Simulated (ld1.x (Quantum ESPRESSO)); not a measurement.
## PBE RRKJ dataset for In (Z = 49), scalar-relativistic all-electron reference.

ld1.x (Quantum ESPRESSO) 7.5 input, shortened:

```
&input
   title='In', zed=49., rel=1, dft='PBE', iswitch=3,
   config='[Kr] 4d10 4f-2 5s2 5p1'
 /
 &inputp
   pseudotype=2, tm=.false., rho0=0.02, lloc=0,
   nlcc=.true.
 /
4
5P  2  1   1.00   0.00  2.20  2.20  0.0
4D  3  2  10.00   0.00  1.10  1.10  0.0
4F  4  3  -2.00  -0.15  2.30  2.30  0.0
5S  1  0   2.00   0.00  2.15  2.15  0.0
 &test
   configts(1)='4d10 5s2 5p1'
 /
```

Question: Estimate the cutoffs (Ry, on a coarse ladder) from which the occupation-weighted sum of valence levels, in a spherical-Bessel basis at the reference potential, stays within 10 and 1 mRy of its value at 400 Ry.

Answer: 140 Ry and 230 Ry.

Question: Does the potential have ghost states?

Answer: No extra level below or beside the all-electron valence levels (p, d, f, s tested).

Question: Which valence shell sets the plane-wave cutoff?

Answer: 4d: its level needs 140 Ry to come within 1 mRy, against 25 Ry for 5s.

Question: Tests: 4d10 5s2 5p0; 4d10 5s1 5p0; 4d10 5s0 5p0; 4d9 5s2 5p2; 4d10 5s2 5p0.5; 4d10 5s0 5p3; 4d9 5s0 5p0. Which has the largest error in its energy relative to the reference configuration, and how large is it?

Answer: 4d9 5s2 5p2, with -316 meV (all-electron minus pseudo) on +18.31 eV.

Timing: the run behind this took 5.4 s of wall time on one thread (processor not recorded).
